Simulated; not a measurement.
Results of a calculation; reference values are marked as such.
All-electron atom: At XLVII in [Kr] 4d3 (the NIST ground configuration).

Code: a radial shooting solver on a logarithmic mesh with Libxc functionals. Model: Dirac Kohn-Sham, PBE, spin-unpolarised, spherical densities, point nucleus; open shells are shared between the two j in proportion to 2j + 1.

Energy parts (Ry):
total: -42962.5298
kinetic: 51266.8013
electron-nucleus: -102590.9239
Hartree: 9009.4615
exchange-correlation: -647.8687

Orbitals (lengths in bohr, moments of r in powers of bohr; <r^-3> diverges for s and p1/2; r(90%) holds 90 % of the orbital's charge):
orbital  occ.  eigenvalue (Ry)      <r>      <r^2>  r(90%)  <r^-3>  small-component weight
1s1/2       2        -7204.482  0.01528  0.0003249  0.0281       -                1.06e-01
2s1/2       2        -1441.018  0.06352   0.004844  0.0999       -                2.47e-02
2p1/2       2        -1392.063  0.05193   0.003391  0.0871       -                2.48e-02
2p3/2       4        -1200.776  0.06121   0.004563  0.0994   26600                2.16e-02
3s1/2       2        -472.1896   0.1635    0.03069   0.240       -                8.55e-03
3p1/2       2        -450.5698   0.1541    0.02774   0.232       -                8.48e-03
3p3/2       4        -406.2828   0.1702    0.03358   0.254    6575                7.58e-03
3d3/2       4        -371.9669   0.1472    0.02533   0.228    1158                7.43e-03
3d5/2       6        -362.5886   0.1520    0.02689   0.234   931.4                7.19e-03
4s1/2       2        -215.7122   0.3318     0.1240   0.470       -                3.66e-03
4p1/2       2        -206.2033   0.3276     0.1218   0.470       -                3.58e-03
4p3/2       4        -192.0303   0.3517     0.1401   0.502    2170                3.30e-03
4d3/2     1.2        -177.2056   0.3391     0.1317   0.494   377.0                3.14e-03
4d5/2     1.8        -174.2292   0.3457     0.1367   0.503   299.8                3.07e-03

The highest occupied level is 4d5/2 at -2370.5 eV. For comparison, the ionisation energy in NIST's Atomic Spectra Database is 2439 eV (theoretical). In exact Kohn-Sham theory the highest level is minus the ionisation energy, but local and semilocal functionals leave it too shallow, through self-interaction and a potential that decays too fast; potentials with the right tail come closer.

Beside tabulated values, note that spin-unpolarised runs miss the spin-polarisation part of the exchange energy of open shells.

Cost: the run behind this took 0.15 s (wall time) on one thread (processor not recorded).
